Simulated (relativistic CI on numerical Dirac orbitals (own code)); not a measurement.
Hyperfine structure of Ac20+, mass number 227

Computed by Dirac-Coulomb-Breit CI, orbitals from a KLI potential per configuration, a model potential for QED, unscaled Slater integrals (own radial code, finite nucleus).

CI space (outside the closed core [Kr] 4d10 4f14): 5s2 5p6 5d, 5s2 5p6 5f, 5s2 5p5 5d2, 5s2 5p6 6s, 5s 5p6 5d2, 5s2 5p6 5g, 5s2 5p5 5d 5f, 5s2 5p6 6p, 5s2 5p6 6d, 5s 5p6 5d 5f, 5s2 5p5 5d 5g, 5s2 5p5 5d 6s, 5s2 5p6 7s, 5p6 5d3, 5p5 5d4, 5p5 5d3 5f. Double excitations out of closed p, d and f shells are left out; levels of such configurations are missing from the list, as are those of other unlisted configurations, and high levels can miss mixing partners. These lack a partner that the ground configuration has and come out too high: 5s2 5p5 5d 5g, 5s2 5p5 5d 6s.

Nuclear spin I = 3/2, μ = 1.1 μN, Q = 1.74 b (tables of Stone and Pyykkö). The electronic factors are computed for point nuclear moments, without core polarisation or the Bohr-Weisskopf and QED corrections.

```json
{"Level": "5s2 5p6 5d 2D_3/2", "E (cm⁻¹)": "0", "A (MHz)": "7642", "B (MHz)": "13300"}
{"Level": "5s2 5p6 5d 2D_5/2", "E (cm⁻¹)": "67979", "A (MHz)": "2959", "B (MHz)": "14700"}
{"Level": "5s2 5p5 5d2 4D°_1/2", "E (cm⁻¹)": "705740", "A (MHz)": "-11.73", "B (MHz)": ""}
{"Level": "5s2 5p5 5d2 4G°_9/2", "E (cm⁻¹)": "777218", "A (MHz)": "8556", "B (MHz)": "-79800"}
{"Level": "5s2 5p5 5d2 2H°_11/2", "E (cm⁻¹)": "793940", "A (MHz)": "8012", "B (MHz)": "-66700"}
```

Levels with J = 0, under 50 % of one LS term, or S terms without an open s electron are left out. Small factors come from cancelling terms and can be off by tens of per cent or more.

At this charge energies of transitions that change n are usually good to better than 1 %, and those within a shell (Δn = 0) to a few per cent.

Task: Give the hyperfine levels of 5s2 5p6 5d 2D_3/2 relative to its centre of gravity.

Result: With K = F(F + 1) − I(I + 1) − J(J + 1), E = AK/2 + B[¾K(K + 1) − I(I + 1)J(J + 1)]/[2I(2I − 1)J(2J − 1)]: F = 0: -12050, F = 1: -17690, F = 2: -15700, F = 3: 20520 MHz.

LS names give the leading component of a level, which can be under half, so a name can repeat, a term be missing and a line seem to break the LS rules.

Time and hardware: the calculation behind this took 3.2 s on one thread of Arm Neoverse N1. The host was shared with other jobs.
